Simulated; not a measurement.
Results of a calculation; reference values are marked as such.
Po XXIII, configuration [Kr] 4d10 4f14 5s2 (the NIST ground configuration).

Level of theory: scalar-relativistic Kohn-Sham, PBE, spin-polarised, spherical densities, finite nucleus; Fermi nuclear charge, rms radius 5.5628 fm (a radial shooting solver on a logarithmic mesh with Libxc functionals).

Energy parts (eV):
| part | energy |
|---|---|
| total | -598559.48 |
| kinetic | 681448.54 |
| electron-nucleus | -1463704.41 |
| Hartree | 194109.81 |
| exchange-correlation | -10413.43 |

Orbitals (lengths in bohr, moments of r in powers of bohr; r(90%) holds 90 % of the orbital's charge):
orbital  occ.  eigenvalue (eV)      <r>  r(90%)
1s          2        -93765.72  0.01554  0.0285
2s          2        -17371.19  0.06538   0.102
2p          6        -14905.24  0.05966  0.0974
3s          2        -4616.621   0.1686   0.247
3p          6        -3913.806   0.1709   0.256
3d         10        -3218.719   0.1549   0.240
4s          2        -1469.858   0.3682   0.527
4p          6        -1237.939   0.3921   0.566
4d         10        -976.0731   0.4078   0.603
4f         14        -688.2382   0.4108   0.638
5s          2        -644.6325   0.7376    1.03
5p          0        -565.0151   0.7982    1.12
6s          0        -368.9318    1.247    1.72

The highest occupied level is 5s at -644.63 eV. The density falls to 0.001 e/bohr^3 at r = 1.54 bohr. Summed over all electrons, <r^2> = 7.824 bohr^2, which gives a Langevin (diamagnetic) susceptibility term of -6.2 x 10^-6 cm^3/mol.

Run time: the run behind this took 0.25 s of wall time on one thread (processor not recorded).
